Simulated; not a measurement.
Reactions of F$_{2}$H$_{5}$NSi$_{2}$ (`N[SiH](F)[SiH2]F`).

Calculated with an electronic-structure code (gas phase, PBE0-D4/def2-TZVP geometries, no zero-point term in ΔE). CCSD(T)/CBS is the MP2 limit (def2-TZVPP, def2-QZVPP) plus CCSD(T) − MP2 in def2-TZVPP, frozen cores. This one scheme is used for every species. Functionals use def2-TZVPP. B3LYP here is the variant with VWN-RPA as its local correlation; programs differ in this. Elements past krypton have def2 core potentials. For Sb outer-core shells are correlated without core-valence functions, which leaves a few kJ/mol of doubt a bond. Each species was taken in one conformer, which may not be the lowest.

| reaction | B3LYP-D4 (eV) | r2SCAN-D4 (eV) | CCSD(T)/CBS(def2) (eV) |
| --- | --- | --- | --- |
| `N[SiH](F)[SiH2]F` + `C#CNC` → `C#CN(C)[SiH2]F` + `N[SiH2]F` | -0.90 | -0.88 | -0.98 |
| `N[SiH](F)[SiH2]F` + `CF` → `FC[SiH2]F` + `N[SiH2]F` | 0.04 | 0.03 | 0.00 |
| `N[SiH](F)[SiH2]F` + `OCO` → `OCO[SiH2]F` + `N[SiH2]F` | -1.27 | -1.26 | -1.32 |
| `N[SiH](F)[SiH2]F` + `[OH][SbH2]` → `N[SiH](F)[O][SbH2]` + `F[SiH3]` | -1.56 | -1.54 | -1.61 |

Largest T1 diagnostic: 0.014, for `[OH][SbH2]`.

Wall-clock times of runs on species here (5 to 12 atoms): PBE0-D4/def2-TZVPP single point (11 runs), 0.55 to 3.9 s each; PBE0-D4/def2-TZVP vibrational analysis (7 runs), 7.5 s to 3.2 min each. They ran on 2 to 4 threads of AMD EPYC 7R13 or Arm Neoverse V1 (where recorded). Some hosts were shared with other jobs. The program was a development build.
